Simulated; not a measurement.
Q: These are the eigenvalues of the occupied orbitals of an atom or ion with whole-number occupations (hartree). Calculated with a radial shooting solver on a logarithmic mesh with Libxc functionals: Dirac Kohn-Sham, LDA (Slater exchange, Perdew-Wang correlation), spin-unpolarised, spherical densities, finite nucleus; Fermi nuclear charge, rms radius of each element as measured or else 0.836 A^(1/3) + 0.57 fm.

orbital  eigenvalue
1s1/2     -5219.702
2s1/2     -1007.216
2p1/2     -975.9182
2p3/2     -761.3000
3s1/2     -260.7621
3p1/2     -246.0444
3p3/2     -195.5294
3d3/2     -172.2054
3d5/2     -162.4901
4s1/2     -69.43985
4p1/2     -62.55981
4p3/2     -48.83792
4d3/2     -37.92399
4d5/2     -35.48697
4f5/2     -21.08954
4f7/2     -20.41249
5s1/2     -15.92792
5p1/2     -13.07131
5p3/2      -9.49526
5d3/2      -5.30501
5d5/2      -4.77671
6s1/2      -2.19222
6p1/2      -1.34452
6p3/2      -0.80569
5f5/2      -0.22185
7s1/2      -0.15654
5f7/2      -0.14997

Which element is it, and in what charge state? The configuration may be excited. Open shells, if any, fill j = l - 1/2 first.

A: Z = 100, fermium, charge 0: Fm in [Rn] 5f12 7s2. The list shows which subshells hold electrons but not how many an open one holds; the 1s level, -5219.7 hartree, gives Z - s = 102.2 by -(Z - s)^2/2, which with screening and relativity narrows Z to a few neighbours, and the depths of the outer levels then fix element, charge and occupations together.

The run behind this took 0.23 s on one thread (processor not recorded).
